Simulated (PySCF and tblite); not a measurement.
C₄H₅F₂N, numbered as in [CH3:1][C@@H:2]([F:3])[C@H:4]([F:5])[C:6]#[N:7].

The ensemble was built from 60 distance-geometry starts (ETKDG and KDG, MMFF94s, GFN2-xTB) and rests on GFN2-xTB geometries. Weights use PBE0-D3(BJ)/def2-SVP (IEF-PCM, cyclohexane) energies plus GFN2-xTB zero-point and thermal terms (modes under about 100 cm⁻¹ blended into free rotors). Symmetry numbers and mirror images are counted. Conformers within 2.5 kcal/mol (GFN2-xTB free energy) were kept, 6 at most. Couplings: B3LYP/6-31G* with pcJ-1 on H, F (gas phase; spin-dipole term only for pairs with B, N, F, Si or P). Couplings are for ¹⁹F, ¹H. H–H couplings come out 0.1 to 0.9 Hz lower than with pcJ-1 on all atoms. Programs: PySCF with density fitting and tblite.

Torsions listed: F3–C2–C4–F5.

```
conformer  shape  weight %
        1  -165°      71.8
        2   -76°      28.2
```

Question: Give the couplings in each conformer and the averages at 298.15 K (pairs that fast motion interchanges averaged).

Answer: 
```tsv
coupling	pairs	1	2	average (Hz)
³J(H1,F3)	3	22.9	21.7	22.6
²J(H2,F3)	1	52.0	55.9	53.1
³J(F3,H4)	1	5.4	16.8	8.6
³J(H2,F5)	1	5.6	20.8	9.9
²J(H4,F5)	1	52.3	55.1	53.1
²J(H1,H1)	3	-14.8	-14.8	-14.8
³J(H1,H2)	3	6.2	6.8	6.4
³J(H2,H4)	1	3.7	6.5	4.5
```

Computed couplings to fluorine can be off by tens of per cent at such levels.

F–F couplings are left out: such levels miss them by tens of Hz and can give the wrong sign.


Conformer gaps in def2-SVP on xTB geometries can be 2 kcal/mol too large for S=O, P=O and other polar bonds.

Timing: the run behind this (12 atoms in its input) took 2.1 min on one thread of Arm Neoverse N1. The host was shared with other jobs.
